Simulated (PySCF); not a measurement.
Several species in one continuum solvent.

Level: PBE0/pcSseg-1 in PySCF, non-relativistic, each on one gas-phase PBE0-D3(BJ)/def2-SVP geometry that isn't relaxed in the solvent. The solvent is an IEF-PCM continuum (cavity from Bondi-type radii × 1.2). The model holds no explicit solvent molecules, cavitation or dispersion.

Question: Order them by E(solvent) − E(gas) in acetonitrile (ε = 35.69), most negative first (kcal/mol).
A. `[CH2:1]=[CH:2][c:3]1[cH:4][cH:5][c:6]2[cH:7][cH:8][cH:9][cH:10][c:11]2[cH:12]1` with C1–C2–C3–C4 5°
B. `FC(F)(F)SC(F)(F)F`
C. transoidal hexafluoroacetone imine, `N=C(C(F)(F)F)C(F)(F)F`

Answer: A (-5.4), C (-4.3), B (-1.2).

```tsv
SMILES	charge	ΔE (kcal/mol)	polarisation term (kcal/mol)	HOMO shift (eV)	dipole gas (D)	dipole solvent (D)	atoms
C=Cc1ccc2ccccc2c1	0	-5.4	-6.2	-0.07	0.20	0.23	22
N=C(C(F)(F)F)C(F)(F)F	0	-4.3	-4.7	+0.17	1.67	2.06	11
FC(F)(F)SC(F)(F)F	0	-1.2	-1.2	+0.17	0.52	0.68	9
```

The polarisation term is half the interaction of the solute with the induced surface charges.

Time and hardware: 6 timed runs behind this (PBE0/pcSseg-1 NMR shielding; inputs of 9 to 22 atoms) took 15 to 52 s of wall time each (median 32 s), on 1 to 2 threads of various Arm Neoverse and Intel Xeon processors (where recorded). Some hosts were shared with other jobs, which can slow a run.
